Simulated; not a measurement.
The zinc ion Zn3+, configuration [Ne] 3s1.5 3p6 3d9 4s0.5 (fractional occupations, a model configuration). Method: scalar-relativistic Kohn-Sham, PW91, spin-polarised, spherical densities, finite nucleus; open shells are filled with parallel spins first; Fermi nuclear charge, rms radius 3.9283 fm; computed with a radial shooting solver on a logarithmic mesh with Libxc functionals.

Unscreened Slater integrals over Kohn-Sham orbitals (cm^-1). They are taken over the spin-up orbitals.

F0(4s,4s): 100370
F0(4s,3d): 126160
G2(4s,3d): 13887
F0(4s,3p): 127970
G1(4s,3p): 8988.4
F0(4s,3s): 128440
G0(4s,3s): 6542.0
F0(3d,3d): 254950
F2(3d,3d): 119080
F4(3d,3d): 74301
F0(3d,3p): 267310
F2(3d,3p): 127000
G1(3d,3p): 156170
G3(3d,3p): 95346
F0(3d,3s): 271860
G2(3d,3s): 118860
F0(3p,3p): 283010
F2(3p,3p): 141540
F0(3p,3s): 287870
G1(3p,3s): 190520
F0(3s,3s): 293210

Derived for the open shells (J is the average intra-shell exchange parameter used in DFT+U). 3d: Racah B = F2/49 - 5 F4/441 = 1588 cm^-1, C = 35 F4/441 = 5897 cm^-1, C/B = 3.71, F4/F2 = 0.624, J = (F2 + F4)/14 = 13810 cm^-1.

Run time: the run behind this took 0.3 s of wall time on one thread (processor not recorded).
